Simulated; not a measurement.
Reactions of ClH6NSi2, SMILES `N[SiH]([SiH3])Cl`.

Calculated with an electronic-structure code (gas phase, PBE0-D4/def2-TZVP geometries, no zero-point term in ΔE). CBS: MP2 limit from def2 TZ/QZ plus the TZ coupled-cluster correction, frozen cores. This one scheme is used for every species, atoms too. No spin–orbit coupling; open shells (•) take unrestricted orbitals. For Ge outer-core shells are correlated without core-valence functions, so the limit isn't a true one: a few kJ/mol of doubt a bond, and 10 to 20 or more in all where bonds break to atoms. Scalar relativity is left out up to krypton. One conformer a species, not always the lowest.

(1) Order these by ΔE at CCSD(T)/CBS, lowest first. (An estimate is asked.)
A. `N[SiH]([SiH3])Cl` + H–F → `F[SiH]([SiH3])Cl` + NH₃
B. `N[SiH]([SiH3])Cl` + `BO` → `BO[SiH](N)[SiH3]` + HCl
C. `N[SiH]([SiH3])Cl` + CH₃NH₂ → `CN[SiH]([SiH3])Cl` + NH₃
D. `N[SiH]([SiH3])Cl` + H–F → `N[SiH](F)Cl` + SiH₄
E. `N[SiH]([SiH3])Cl` → `[SiH3]Cl` + `N[SiH]`
F. `N[SiH]([SiH3])Cl` + `[NH2][AlH][SiH]1[SiH2]S1` → `[NH2][AlH][SiH]([SiH3])Cl` + `N[SiH]1[SiH2]S1`
G. `N[SiH]([SiH3])Cl` + `[OH][GeH]([F])[F]` → `N[SiH](F)Cl` + `[OH][GeH]([F])[SiH3]`
H. `N[SiH]([SiH3])Cl` → H• + `N[Si]([SiH3])Cl`•

Largest T1 diagnostic: 0.015, for `N[SiH]`.

Answers

(1) D (-36.6 kcal/mol), G (-22.2 kcal/mol), A (-17.3 kcal/mol), C (-1.5 kcal/mol), B (+2.6 kcal/mol), F (+6.0 kcal/mol), E (+41.1 kcal/mol), H (+95.3 kcal/mol).

Wall times of runs on species here (2 to 13 atoms): PBE0-D4/def2-TZVP relaxation (19 runs), 0.65 s to 2.3 min each; PBE0-D4/def2-TZVP vibrational analysis (16 runs), 1.2 s to 6.6 min each. They ran on 2 to 4 threads of various AMD EPYC, Arm Neoverse and Intel Xeon processors (where recorded). Some hosts were shared, and the program was a development build.
